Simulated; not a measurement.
The strontium ion Sr+, 37 electrons, occupied as [Kr] 5s1. Method: scalar-relativistic Kohn-Sham, PBE, spin-polarised, spherical densities, finite nucleus; open shells are filled with parallel spins first (spin-orbit coupling, left out, can overturn this in heavy ions); Fermi nuclear charge, rms radius 4.224 fm; computed with a radial shooting solver on a logarithmic mesh with Libxc functionals.

Local quantities along the radius. ELF = 1/(1 + alpha^2) is the electron localisation function; alpha = (tau - tau_W)/tau_unif compares the Pauli kinetic energy density with that of the uniform gas (summed over spins). tau is taken from the large components.

r (bohr)    ELF     alpha
0.001527  1.000   0.02034
0.002036  1.000   0.02057
0.002738  1.000   0.02143
0.003652  0.999   0.02306
0.00487   0.999   0.02584
0.006548  0.999   0.03060
0.008734  0.999   0.03846
0.01165   0.997   0.05243
0.01566   0.994   0.08038
0.02089   0.981    0.1391
0.02786   0.928    0.2792
0.03746   0.709    0.6411
0.04996   0.377     1.287
0.06663   0.321     1.454
0.08958   0.576    0.8578
0.1195    0.771    0.5446
0.1594    0.701    0.6529
0.2143    0.326     1.438
0.2858    0.354     1.351
0.3811    0.708    0.6417
0.5124    0.765    0.5537
0.6835    0.469     1.065
0.9116    0.204     1.978
1.216     0.652    0.7311
1.635     0.823    0.4637
2.18      0.505    0.9905
2.908     0.176     2.163
3.91      0.740    0.5932
5.214     0.991   0.09404
6.955     1.000   0.01685
9.35      1.000  0.003309

On this mesh the ELF has minima near r = 0.058, 0.25, 0.91, 2.9 bohr, which separate the shells, and maxima near 0.0015 (1.00), 0.14 (0.77), 0.44 (0.77), 1.6 (0.82).

The calculation behind this took 12 s of wall time on one thread (processor not recorded).
